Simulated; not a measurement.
Reaction (ligand exchange at a B–O bond): `B[O][Zn][SiH3]` + `CS[SiH2]O` → `BO[SiH2]SC` + `[OH][Zn][SiH3]`

Computed with an electronic-structure code on PBE0-D4/def2-TZVP structures; ΔE is electronic, products minus reactants. CCSD(T)/CBS adds triple-zeta CCSD(T) − MP2 to the extrapolated MP2 energy (def2 sets, frozen cores). Functionals use def2-TZVPP. Scalar relativity is left out up to krypton. One conformer a species, not always the lowest.

```
             level  ΔE (kJ/mol)
            PBE-D4         15.9
         r2SCAN-D4         17.8
            r2SCAN         18.6
    MP2/def2-TZVPP         18.3
SCS-MP2/def2-TZVPP         19.5
   CCSD/def2-TZVPP         20.3
CCSD(T)/def2-TZVPP         19.7
SCS-MP2/def2-QZVPP         17.2
```

Question: What does CCSD(T)/CBS give? (Best estimate.)

Answer: The calculation gave: +16.0 kJ/mol. The listed levels differ from it by -0.1, 1.8, 2.6, 2.3, 3.5, 4.3, 3.7, 1.2 kJ/mol.

Largest T1 diagnostic among the species: 0.016.

The D4 term adds −3.2 kJ/mol with B3LYP and −2.0 kJ/mol with PBE0; it sums over pairs of atoms, weighted by their polarisabilities, and B3LYP, whose exchange is more repulsive, gets the larger term. In def2-TZVPP, CCSD(T) changes the Hartree–Fock value by −5.6 kJ/mol (the triples alone add −0.6 kJ/mol) and MP2 changes it by −7.0 kJ/mol.

CCSD(T)/CBS has its own doubt, a few kJ/mol, so smaller differences from it don't rank the levels.

B3LYP here is the variant with VWN-RPA as its local correlation; programs differ in this.

Wall-clock times of runs on species here (7 to 12 atoms): PBE-D4/def2-TZVPP single point (4 runs), 3 to 4.7 s each; r2SCAN-D4/def2-TZVPP single point (4 runs), 5.5 to 9.5 s each; PBE0-D4/def2-TZVP relaxation (4 runs), 51 to 72 s each; CCSD(T)/def2-TZVPP single point (2 runs), 2.2 to 5.4 min each. They ran on 2 to 4 threads of various AMD EPYC and Arm Neoverse processors. The hosts were shared, so the times are rough. The program was a development build.
